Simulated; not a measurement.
Born–Oppenheimer molecular dynamics of C₂H₉MgNO (14 atoms, charge 0, multiplicity 1). It starts from a rough guess of a transition structure, not a stationary point.

Level of theory: UKS B3LYP/6-31G.

```yaml
ensemble: NVE (velocity Verlet)
time_step: 0.5 fs
steps_asked: 150
starting_velocities_drawn_for: 100 K
seed: 224050
```

Frames 5 fs apart, positions in Å, forces in eV/Å.

Velocities at 15 fs (Å/ps):

```
Mg 0.24 12.84 -11.20
O 2.67 -10.37 5.84
C -2.77 -2.24 4.51
C 3.96 -1.03 0.45
H -2.42 11.49 5.13
N -1.73 -2.68 3.18
H -11.90 -3.81 3.43
H -10.79 -4.42 -2.23
H -11.65 -2.29 3.90
H 3.57 0.17 16.81
H 5.23 -17.83 -2.39
H -0.51 14.19 -2.58
H -7.36 -26.18 30.40
H -2.43 -39.95 21.66
```

```xyz
14
Properties=species:S:1:pos:R:3:forces:R:3 time_fs=15 energy_less_start_eV=-0.652 T=521
Mg -0.119 -0.931 0.733 -0.09 1.29 -1.67
O 0.398 1.010 0.036 1.70 0.96 0.06
C 1.566 1.976 -0.081 -0.52 -0.89 -0.04
C -1.964 -1.570 1.596 0.25 0.58 -0.07
H 0.404 0.317 -1.235 -0.27 -2.39 0.23
N 0.346 -0.869 -1.544 -0.49 0.40 0.36
H 1.614 2.682 0.759 0.05 -0.47 0.25
H 2.554 1.444 -0.230 -0.80 0.31 0.47
H 1.460 2.627 -0.962 -0.38 -0.26 -0.13
H -2.184 -0.714 2.252 -0.11 -0.05 0.20
H -2.141 -2.486 2.162 0.20 -0.12 -0.07
H -2.696 -1.499 0.773 0.14 -0.20 0.00
H 1.192 -1.312 -1.931 -0.33 0.41 0.13
H -0.476 -1.177 -2.100 0.66 0.42 0.28
14
Properties=species:S:1:pos:R:3:forces:R:3 time_fs=20 energy_less_start_eV=-1.094 T=804
Mg -0.119 -0.861 0.670 -0.45 0.87 -0.40
O 0.424 0.966 0.066 1.20 0.84 0.59
C 1.542 1.957 -0.059 -2.25 -0.53 0.10
C -1.943 -1.569 1.601 0.40 0.56 0.16
H 0.366 0.119 -1.201 0.08 0.47 -0.36
N 0.333 -0.881 -1.522 -0.03 -2.35 0.59
H 1.567 2.620 0.810 0.15 -0.07 0.13
H 2.469 1.439 -0.194 0.96 -0.29 0.06
H 1.365 2.584 -0.948 -0.05 -0.08 0.09
H -2.170 -0.758 2.328 0.02 -0.35 -0.15
H -2.087 -2.538 2.110 0.20 0.24 -0.30
H -2.674 -1.457 0.781 0.00 -0.21 0.10
H 1.163 -1.397 -1.781 0.44 0.49 -0.08
H -0.446 -1.315 -1.983 -0.68 0.42 -0.53
14
Properties=species:S:1:pos:R:3:forces:R:3 time_fs=25 energy_less_start_eV=-1.314 T=945
Mg -0.123 -0.783 0.603 -1.00 -0.17 0.70
O 0.467 0.934 0.103 0.21 0.31 0.33
C 1.483 1.924 -0.035 0.56 -0.84 0.69
C -1.913 -1.558 1.606 0.85 0.28 -0.61
H 0.340 0.095 -1.195 0.11 -0.37 -0.79
N 0.315 -0.938 -1.495 -0.60 -0.50 0.90
H 1.550 2.536 0.881 -0.08 0.23 -0.34
H 2.498 1.422 -0.134 -0.67 0.63 -0.22
H 1.259 2.529 -0.920 0.30 0.30 0.08
H -2.160 -0.856 2.397 -0.15 0.25 0.27
H -1.985 -2.566 2.004 0.20 -0.29 0.05
H -2.655 -1.459 0.804 -0.22 0.03 -0.03
H 1.205 -1.380 -1.659 0.07 -0.06 -0.56
H -0.493 -1.344 -1.957 0.41 0.20 -0.45
14
Properties=species:S:1:pos:R:3:forces:R:3 time_fs=30 energy_less_start_eV=-1.207 T=878
Mg -0.138 -0.707 0.543 -1.67 -1.45 1.42
O 0.512 0.906 0.145 -0.93 -0.51 -0.13
C 1.432 1.881 0.000 1.40 2.09 0.16
C -1.868 -1.541 1.601 0.20 -0.10 -0.09
H 0.339 0.125 -1.298 -0.07 -2.44 -0.42
N 0.291 -1.016 -1.459 0.27 2.26 0.31
H 1.518 2.509 0.894 -0.19 0.44 0.10
H 2.448 1.506 -0.125 0.58 -0.28 -0.35
H 1.214 2.530 -0.867 0.08 0.15 0.13
H -2.170 -0.930 2.489 0.20 -0.38 -0.53
H -1.839 -2.619 1.898 0.12 0.66 -0.08
H -2.674 -1.460 0.835 0.15 0.05 0.32
H 1.238 -1.353 -1.655 -0.64 -0.22 -0.49
H -0.476 -1.331 -2.045 0.51 -0.25 -0.36
14
Properties=species:S:1:pos:R:3:forces:R:3 time_fs=35 energy_less_start_eV=-1.071 T=789
Mg -0.169 -0.645 0.497 -2.34 -2.49 2.15
O 0.546 0.872 0.185 -0.17 0.50 -0.19
C 1.409 1.875 0.040 2.21 2.79 -0.19
C -1.817 -1.525 1.592 0.45 0.27 -0.80
H 0.334 -0.113 -1.497 0.14 3.32 0.01
N 0.268 -1.077 -1.422 0.06 -2.86 -2.66
H 1.451 2.562 0.913 0.19 -0.25 0.03
H 2.469 1.558 -0.180 -0.34 0.02 0.31
H 1.183 2.568 -0.794 -0.27 -0.08 -0.21
H -2.145 -1.056 2.510 0.17 0.34 0.54
H -1.661 -2.580 1.784 0.05 -0.53 0.16
H -2.678 -1.451 0.916 -0.17 -0.06 -0.26
H 1.177 -1.395 -1.749 0.50 -0.56 0.53
H -0.350 -1.369 -2.187 -0.47 -0.43 0.57
14
Properties=species:S:1:pos:R:3:forces:R:3 time_fs=40 energy_less_start_eV=-1.013 T=753
Mg -0.223 -0.607 0.471 -2.20 -2.68 1.58
O 0.579 0.848 0.223 1.33 2.36 -0.48
C 1.425 1.921 0.075 0.13 1.14 -0.56
C -1.760 -1.506 1.572 -0.38 -0.61 0.44
H 0.340 -0.025 -1.642 -0.07 -3.03 1.01
N 0.251 -1.157 -1.430 1.08 2.52 -3.58
H 1.425 2.582 0.951 0.35 -0.04 0.27
H 2.453 1.606 -0.179 0.13 0.17 0.27
H 1.103 2.590 -0.756 0.06 -0.13 0.03
H -2.063 -1.139 2.587 0.49 -0.07 -0.61
H -1.485 -2.591 1.694 -0.42 0.58 -0.05
H -2.696 -1.457 0.965 0.35 -0.20 0.13
H 1.177 -1.531 -1.725 -0.19 0.22 0.91
H -0.321 -1.497 -2.219 -0.66 -0.22 0.65
14
Properties=species:S:1:pos:R:3:forces:R:3 time_fs=45 energy_less_start_eV=-1.467 T=1045
Mg -0.297 -0.593 0.461 -0.57 -0.73 0.48
O 0.629 0.855 0.253 1.04 1.30 -0.33
C 1.445 1.991 0.102 -0.47 -0.41 0.37
C -1.708 -1.497 1.556 -0.37 -0.57 -0.03
H 0.349 -0.290 -1.635 0.42 4.32 -1.03
N 0.246 -1.217 -1.491 -0.41 -4.20 0.41
H 1.472 2.587 1.033 0.02 0.13 -0.23
H 2.475 1.688 -0.125 0.24 0.23 -0.16
H 1.037 2.595 -0.719 0.32 0.43 -0.01
H -1.889 -1.211 2.582 -0.05 0.43 0.46
H -1.385 -2.534 1.601 0.00 -0.72 0.07
H -2.665 -1.502 1.028 -0.31 0.04 -0.04
H 1.162 -1.653 -1.515 -0.06 -0.30 -0.05
H -0.424 -1.676 -2.105 0.20 0.05 0.08
14
Properties=species:S:1:pos:R:3:forces:R:3 time_fs=50 energy_less_start_eV=-1.250 T=906
Mg -0.376 -0.587 0.455 1.55 1.52 -1.04
O 0.694 0.881 0.279 0.00 -0.08 -0.33
C 1.458 2.056 0.135 0.67 -0.53 0.13
C -1.666 -1.503 1.545 -1.13 -1.88 1.18
H 0.396 -0.205 -1.743 -0.37 -3.43 0.15
N 0.243 -1.303 -1.553 0.37 2.55 0.99
H 1.524 2.625 1.076 -0.30 0.22 -0.10
H 2.537 1.821 -0.102 -0.64 0.16 -0.16
H 1.042 2.683 -0.674 0.24 0.20 0.21
H -1.712 -1.211 2.617 -0.19 -0.07 -0.55
H -1.312 -2.571 1.525 -0.32 0.38 0.25
H -2.677 -1.541 1.099 0.07 0.14 0.38
H 1.106 -1.808 -1.311 -0.49 0.33 -0.70
H -0.505 -1.851 -1.979 0.53 0.48 -0.40
14
Properties=species:S:1:pos:R:3:forces:R:3 time_fs=55 energy_less_start_eV=-1.305 T=939
Mg -0.441 -0.567 0.439 2.47 2.61 -1.67
O 0.760 0.908 0.300 -0.59 -0.64 -0.25
C 1.479 2.111 0.171 -0.45 0.44 0.21
C -1.645 -1.543 1.554 -1.27 -1.12 0.68
H 0.420 -0.489 -1.919 0.73 2.32 -1.29
N 0.239 -1.374 -1.594 -1.15 -1.91 2.54
H 1.516 2.707 1.100 -0.12 -0.14 0.17
H 2.514 1.977 -0.121 0.71 -0.45 -0.11
H 1.091 2.817 -0.592 -0.37 -0.23 -0.03
H -1.580 -1.209 2.583 -0.12 0.04 0.43
H -1.297 -2.576 1.505 -0.07 -0.51 0.27
H -2.693 -1.550 1.240 -0.15 0.04 0.11
H 0.992 -1.920 -1.245 1.03 -0.22 -0.15
H -0.493 -1.933 -1.957 -0.65 -0.22 -0.90
14
Properties=species:S:1:pos:R:3:forces:R:3 time_fs=60 energy_less_start_eV=-1.362 T=978
Mg -0.483 -0.522 0.407 2.19 1.94 -1.51
O 0.817 0.925 0.317 -0.70 -0.35 -0.21
C 1.497 2.173 0.209 0.32 -0.07 -0.16
C -1.648 -1.606 1.578 -0.56 -0.44 1.02
H 0.522 -0.586 -2.208 -0.49 -2.43 1.73
N 0.223 -1.460 -1.605 -0.20 1.62 -0.97
H 1.486 2.757 1.154 0.28 -0.39 0.02
H 2.570 2.052 -0.144 -0.77 -0.03 0.57
H 1.068 2.899 -0.515 -0.29 -0.41 -0.17
H -1.474 -1.212 2.603 -0.06 -0.31 -0.17
H -1.313 -2.660 1.550 -0.29 0.12 0.16
H -2.733 -1.553 1.413 0.09 -0.18 -0.07
H 1.020 -2.032 -1.263 -0.63 0.50 -0.79
H -0.528 -2.004 -2.092 1.13 0.42 0.55
14
Properties=species:S:1:pos:R:3:forces:R:3 time_fs=65 energy_less_start_eV=-1.356 T=972
Mg -0.503 -0.459 0.361 1.58 0.80 -0.73
O 0.864 0.938 0.330 -0.77 -0.34 -0.11
C 1.514 2.233 0.246 -1.82 -1.06 0.24
C -1.663 -1.677 1.620 0.03 0.38 0.34
H 0.622 -0.959 -2.329 0.14 1.67 -0.22
N 0.198 -1.527 -1.617 0.50 0.73 -0.09
H 1.510 2.733 1.223 0.08 0.13 0.11
H 2.530 2.109 -0.072 0.93 0.01 -0.32
H 0.985 2.895 -0.470 0.23 -0.04 0.10
H -1.385 -1.274 2.612 -0.05 -0.13 0.06
H -1.384 -2.741 1.628 -0.06 0.05 -0.14
H -2.759 -1.591 1.568 0.13 -0.08 -0.19
H 0.990 -2.100 -1.392 0.41 -1.01 0.97
H -0.441 -2.061 -2.160 -1.32 -1.12 -0.03
14
Properties=species:S:1:pos:R:3:forces:R:3 time_fs=70 energy_less_start_eV=-1.095 T=806
Mg -0.507 -0.387 0.308 1.07 -0.25 -0.02
O 0.899 0.945 0.342 -0.69 -0.05 -0.09
C 1.507 2.271 0.287 0.33 -1.81 0.39
C -1.677 -1.741 1.669 0.54 0.71 -0.20
H 0.701 -1.031 -2.425 -1.44 -0.72 1.82
N 0.182 -1.595 -1.636 1.54 -1.05 -2.40
H 1.551 2.725 1.300 -0.25 0.10 -0.35
H 2.588 2.179 -0.036 -0.92 0.18 -0.02
H 0.941 2.888 -0.414 0.20 0.47 -0.01
H -1.305 -1.365 2.635 -0.10 0.03 0.17
H -1.468 -2.817 1.675 0.25 -0.04 -0.37
H -2.766 -1.644 1.683 -0.13 0.23 -0.15
H 0.948 -2.284 -1.372 -0.89 0.94 0.37
H -0.496 -2.240 -2.154 0.51 1.26 0.87
```

Of the whole run (75 fs, mean temperature of the second half 910 K): The conserved energy stayed within 0.4 meV per atom of its start (net change -0.3 meV per atom), so the integration is sound. The kinetic energy rose, since the run started high on the potential surface and went downhill. A run of 0.075 ps of so small a system gives no equilibrium averages. The orbitals were unrestricted but ended closed-shell. Limits of this set-up: no polarisation functions.

The run took 17 min on 1 thread of Arm Neoverse V1 (shared host), peak memory 0.2 GiB.
